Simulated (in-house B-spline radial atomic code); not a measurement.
# RPA and G0W0 on PBE: Og³⁺

Configuration [Rn] 5f14 6d10 7s2 7p3, highest spin, mean-field start PBE. Computed with an all-electron radial atomic-structure program (B-spline basis): all electrons, scalar-relativistic (spin-free one-electron X2C), finite nucleus, each spin shell either full or empty, empty states to l = 9 with an (l + 1/2)⁻⁴ tail; G0W0 by contour deformation at full frequency.

The configuration is carried over from the isoelectronic series.

Without the two-electron picture change, the correlation of inner shells comes somewhat too large for so heavy an element.

Spin-orbit coupling, left out, splits p levels strongly here.

Command:
```bash
python run_gw.py task.json out
```
Settings (radii: box in bohr, nucleus in fm):
```
Z                        118
electrons                115
configuration            [Rn] 5f14 6d10 7s2 7p3
hamiltonian              x2c
method                   pbe,pbe
lmax                     9
rms_radius               6.13519
spin_polarised           True
box_radius               14.14
intervals                67
```

Time taken, with all properties: 18 s on 1 thread of Arm Neoverse V1, with other jobs on the host.

Energies (hartree):

```tsv
term	value
mean-field total	-54327.57078
Hartree-Fock functional on these orbitals	-54305.20261
direct second order	-13.007
second-order exchange	3.105
SOSEX correction	2.9559
```

Task: What is the RPA correlation energy, and what remains with SOSEX?

Result: RPA gives -11.508 hartree (-2.72 eV per electron); RPA + SOSEX gives -8.5524, and the second-order doubles -9.9018 hartree (no singles). RPA lacks exchange-type terms and so overcorrelates at short range.

Quasi-particle levels (eV):

```tsv
level	occupied	mean field	Σx - vxc	Σc	QP weight	G0W0
7p up	yes	-33.19	-4.48	?	?	?
7s down	yes	-53.80	-4.42	-1.61	0.928	-59.83
7p down	no	-30.87	6.19	-2.54	0.940	-27.224
```

G0W0 = mean field + (Σx - vxc) + Σc, with Σc (partial-wave tail included) taken at the quasi-particle energy. Only the outer levels were computed. Levels of low weight are left out.

Task: Where does G0W0 put 7p up?

Result: At -38.35 eV, with Σc = -0.69 eV and a quasi-particle weight of 0.940.
